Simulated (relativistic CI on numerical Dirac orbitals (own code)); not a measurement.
## Level scheme of Md21+

Calculated at this level of theory: Dirac-Coulomb-Breit CI, KLI orbitals optimised for each configuration, a model potential for QED, unscaled Slater integrals (own radial code, finite nucleus).

CI space (outside the closed core [Xe] 4f14): 5d¹⁰6s², 5d¹⁰6s5f, 5d¹⁰6s6p, 5d¹⁰6s6d, 5d⁹6s²5f, 5d¹⁰5f6d, 5d¹⁰6s6f, 5d¹⁰5f5g, 5d¹⁰6p6d, 5d¹⁰5f², 5d⁹5f³, 5d¹⁰6p², 5d⁹5f6p², 5d¹⁰5f6p, 5d⁹5f²6p. Double excitations out of closed p, d and f shells are left out; levels of such configurations are missing from the list, as are those of other unlisted configurations, and high levels can miss mixing partners.

```
No.  Configuration  Term  J   E (eV)    %  Next component (%)  jj configuration (%)
  1        5d¹⁰6s²    ¹S  0    0.000   99        1 5d¹⁰6p² ¹S           closed (99)
  2       5d¹⁰6s5f   ³F°  2   11.728   99      1 5d⁹5f²6p ³F°         6s 5f5/2 (99)
  3       5d¹⁰6s5f   ³F°  3   12.312   77              22 ¹F°         6s 5f5/2 (95)
  4       5d¹⁰6s5f   ³F°  4   15.306   99      1 5d⁹5f²6p ³F°         6s 5f7/2 (99)
  5       5d¹⁰6s5f   ¹F°  3   16.523   77              22 ³F°         6s 5f7/2 (95)
  6        5d¹⁰5f²    ³H  4   27.599   84               15 ¹G          5f5/2^2 (99)
  7        5d¹⁰5f²    ³F  2   29.136   80               19 ¹D          5f5/2^2 (92)
  8       5d¹⁰6s6p   ³P°  0   29.710  100                            6s 6p1/2 (100)
  9        5d¹⁰5f²    ³H  5   30.874  100                         5f5/2 5f7/2 (100)
 10        5d¹⁰5f²    ¹G  4   31.746   46               40 ³F      5f5/2 5f7/2 (99)
 11        5d¹⁰5f²    ³F  3   31.843  100                         5f5/2 5f7/2 (100)
 12       5d¹⁰6s6p   ³P°  1   31.935   73              26 ¹P°         6s 6p1/2 (98)
 13        5d¹⁰5f²    ³H  6   33.260   80               20 ¹I      5f5/2 5f7/2 (57)
 14        5d¹⁰5f²    ³P  0   33.548   86               14 ¹S          5f5/2^2 (89)
 15        5d¹⁰5f²    ¹D  2   34.324   42               42 ³P      5f5/2 5f7/2 (88)
 16        5d¹⁰5f²    ³F  4   35.437   59               39 ¹G         5f7/2^2 (100)
 17        5d¹⁰5f²    ³P  1   35.469  100                         5f5/2 5f7/2 (100)
 18        5d¹⁰5f²    ¹I  6   36.312   80               20 ³H          5f7/2^2 (57)
 19        5d¹⁰5f²    ³P  2   38.213   57               39 ¹D          5f7/2^2 (95)
 20        5d¹⁰5f²    ¹S  0   43.545   85               14 ³P          5f7/2^2 (89)
 21       5d¹⁰5f6p    ³G  3   48.230   72               21 ¹F     5f5/2 6p1/2 (100)
 22       5d¹⁰5f6p    ³F  2   49.672   49               29 ¹D      5f5/2 6p1/2 (99)
 23       5d¹⁰5f6p    ³D  3   52.452   50               32 ³F     5f7/2 6p1/2 (100)
 24       5d¹⁰5f6p    ³G  4   53.018   43               29 ¹G      5f7/2 6p1/2 (99)
 25       5d¹⁰6s6p   ³P°  2   67.467   99                             6s 6p3/2 (99)
 26       5d¹⁰6s6p   ¹P°  1   71.599   72              26 ³P°         6s 6p3/2 (97)
 27        5d¹⁰6p²    ³P  0   72.247   70               28 ¹S          6p1/2^2 (99)
 28       5d¹⁰5f6p    ³F  3   84.520   44               29 ¹F      5f5/2 6p3/2 (99)
 29       5d¹⁰5f6p    ³F  2   85.715   47               40 ³D     5f5/2 6p3/2 (100)
 30       5d¹⁰5f6p    ³G  4   86.215   57               23 ³F      5f5/2 6p3/2 (87)
 31       5d¹⁰5f6p    ³D  1   86.982  100                         5f5/2 6p3/2 (100)
 32       5d¹⁰5f6p    ³D  3   88.865   46               35 ¹F      5f7/2 6p3/2 (99)
 33       5d¹⁰5f6p    ¹G  4   89.141   51               49 ³F      5f7/2 6p3/2 (87)
 34       5d¹⁰5f6p    ³G  5   89.258  100                         5f7/2 6p3/2 (100)
 35       5d¹⁰5f6p    ¹D  2   91.183   57               38 ³D      5f7/2 6p3/2 (99)
 36        5d¹⁰6p²    ³P  1  106.627  100                         6p1/2 6p3/2 (100)
 37        5d¹⁰6p²    ¹D  2  107.179   62               32 ³P      6p1/2 6p3/2 (94)
 38       5d¹⁰6s6d    ³D  1  124.084  100                            6s 6d3/2 (100)
 39       5d¹⁰6s6d    ³D  2  125.198   81               17 ¹D         6s 6d3/2 (91)
 40       5d¹⁰6s6d    ³D  3  130.520  100                            6s 6d5/2 (100)
 41       5d¹⁰6s6d    ¹D  2  132.770   69               19 ³D         6s 6d5/2 (84)
 42       5d¹⁰5f6d   ³F°  2  136.359   61              30 ¹D°      5f5/2 6d3/2 (98)
 43       5d¹⁰5f6d   ³G°  3  136.527   75              19 ¹F°      5f5/2 6d3/2 (98)
 44       5d¹⁰5f6d   ³H°  4  136.536   72              24 ¹G°      5f5/2 6d3/2 (97)
 45       5d¹⁰5f6d   ³D°  1  138.561   57              27 ¹P°      5f5/2 6d3/2 (95)
```

Energies count from the lowest computed level; ° marks odd parity. Filled j subshells are mostly left out of the jj labels.

The mean weight of the leading LS term, summed over parents, in these 45 levels is 75 %, and that of the leading jj configuration (from the same eigenvectors) 95 %, so jj coupling describes them better and the LS labels are nominal.

At this charge transitions that keep the count of f electrons are usually good to a few per cent. Terms inside the open d or f shell come out 10 to 20 % too wide with unscaled integrals. Levels that differ in their count of f electrons can be misplaced by several ten thousand cm⁻¹, since the correlation energy of f electrons is missing or only estimated; rates across such gaps can be off by orders of magnitude.

LS names give the leading component of a level, which can be under half, so a name can repeat, a term be missing and a line seem to break the LS rules.

Cost: the calculation behind this took 2.3 s on one thread of Intel Xeon Platinum 8375C (Ice Lake). The host was shared with other jobs.
